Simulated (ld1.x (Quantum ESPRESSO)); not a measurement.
# Al (Z = 13): ultrasoft pseudisation with LDA (PZ), non-relativistic reference atom.

```
Element                 : aluminium (Al)
Generator               : ld1.x (Quantum ESPRESSO) 7.5
Type                    : ultrasoft
Functional              : LDA (PZ)
Relativity              : non-relativistic
Frozen core             : [Ne]
Valence charge          : 3
Reference configuration : 3s2 3p1
Partial waves           : 3s (bound): rcut 1.70, rcutus 2.30 bohr; 3s channel at -0.25 Ry: rcut 1.70, rcutus 2.30 bohr; 3p (bound): rcut 2.70, rcutus 3.20 bohr; 3p channel at 0.7 Ry: rcut 2.70, rcutus 3.20 bohr; 3d channel at 0.05 Ry: rcut 1.80, rcutus 2.25 bohr
Local potential         : all-electron potential smoothed inside 2.95 bohr (lloc = -1)
Core correction         : a·sin(br)/r model core, default radius (core density twice the valence density)
Augmentation charge     : PSQ, radius 1.80 bohr
```

All-electron outer shells of the reference configuration (LDA (PZ), non-relativistic, ld1.x):

| shell | level (eV) | outermost node (bohr) | outermost maximum (bohr) |
| --- | --- | --- | --- |
| 3s | -7.81 | 0.80 | 2.06 |
| 3p | -2.80 | 0.82 | 2.64 |

Is the overlap operator S = 1 + Σ q|β⟩⟨β| positive definite (Bessel basis up to 400 Ry)?

No: its lowest eigenvalue is -5.635, in the p channel, so the generalised eigenproblem breaks down once the basis is large enough.

Tests: 3s2 3p0; 3s1 3p0; 3s2 3p0.5; 3s0 3p3; 3s1 3p1; 3s2 3p1.3; 3s1 3p2. Which has the largest error in its energy relative to the reference configuration, and how large is it?

3s0 3p3, with -18 meV (all-electron minus pseudo) on +10.44 eV.

The ghost test of this file was not conclusive. Its overlap operator is not positive definite in a basis up to 400 Ry (lowest eigenvalue p -5.64), so the file is unfit for use: the generalised eigenproblem breaks down once the basis is large enough, and its test numbers describe a broken file.

The run behind this took 1.3 s on one thread (processor not recorded).
